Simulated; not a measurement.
Single points on CH3Cl3NNb⁻, that is Nb(NMe)Cl3 with one electron more.

```yaml
crystal:
  periodic: [false, false, false]
  atoms:
    - {symbol: Nb, position_ang: [0.225157, -0.036069, -1.479221]}
    - {symbol: N, position_ang: [0.227983, -0.043268, 0.293706]}
    - {symbol: C, position_ang: [-0.015445, -0.002055, 1.689571]}
    - {symbol: H, position_ang: [-0.467585, 0.970029, 1.996341]}
    - {symbol: H, position_ang: [-0.718315, -0.807980, 2.005548]}
    - {symbol: H, position_ang: [0.922646, -0.131272, 2.278885]}
    - {symbol: Cl, position_ang: [2.417642, -0.392456, -2.424347]}
    - {symbol: Cl, position_ang: [-1.010849, 1.945454, -2.165570]}
    - {symbol: Cl, position_ang: [-1.581245, -1.502374, -2.194914]}
basis:
  gaussian: {orbitals: def2-TZVPD, initial_orbitals: start.molden}
total_charge: -1
magnetization: {spin_polarized: true, initial_magnetization: 1}
hamiltonian: {xc: pbe, dispersion: d4}
scf: {omitted_lower_state_checks: [starts]}
output: {orbitals: {seedname: orbitals}}
```

The file start.molden holds the orbitals of an earlier run on this structure, at another level or in another basis.

```sh
$ dft run in.yaml --threads 4 --pin off --events-out ev --progress --plain --max-ram 4787MiB
```

Shortened log:

```
Functional definition: PBE
1664 factors; their error is unknown
mean field evaluation 1: about -41686.8854 eV, gradient 1.1e1 eV
mean field evaluation 2: about -41687.0719 eV, gradient 3.1e-1 eV
mean field evaluation 4: about -41687.0482 eV, gradient 2.3e-1 eV
mean field evaluation 8: about -41687.0484 eV, gradient 1.3e-5 eV
mean field -41687.04835492 eV, -1531.9707705472 hartree, gradient 1.3e-5 eV, S^2 0.755617; 0 other end points of the search recorded, 0 dependent functions left out
reference -41687.04842573 eV, -1531.9707731492 hartree; 41, 40 occupied and 238, 239 virtual orbitals, 1664 factors
Total energy: -41687.36448177 eV, -1531.9823879945 hartree
Checks for a lower state left out: starts
```

Run time 9 s (4 threads of Arm Neoverse V1 on a shared host), peak host memory 0.58 GiB.

As the first input, with `hamiltonian: {xc: pbe0, dispersion: d4}` (abridged; 29 s):

```
Functional definition: PBE0
mean field -41689.09799615 eV, -1532.0460934730 hartree, gradient 1.4e-5 eV, S^2 0.758975
Total energy: -41689.37493325 eV, -1532.0562707237 hartree
Checks for a lower state left out: starts
```

Geometry: PBE-D4/def2-SVPD.

In the def2 sets Nb takes a core potential; there is no spin–orbit coupling. At PBE-D4/def2-TZVPD the highest occupied level of the relaxed charge -1 doublet lies above zero (up to 0.73 eV). By energy differences its removal costs 1.30 eV (each at its own geometry, to the charge 0 singlet, at PBE-D4/def2-TZVPD); the vertical value is larger still, so the positive level points to self-interaction error. No other spin state of charge -1 was run.
